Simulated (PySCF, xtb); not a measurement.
C₂H₇ClSi, SMILES C[SiH](Cl)C.

xtb 6.7.1 with GFN2-xTB at its own geometry gives an orbital gap of 6.34 eV and a dipole moment of 2.25 D.

The structure is a stationary point at B3LYP-D3(BJ)/def2-SVP.

**Question.** What does PBE/def2-TZVP (PySCF) give? (Estimate from the structure and the level; the computed values follow.)

**Answer.** gap 7.09 eV (levels -7.16 and -0.07 eV), dipole 2.09 D.
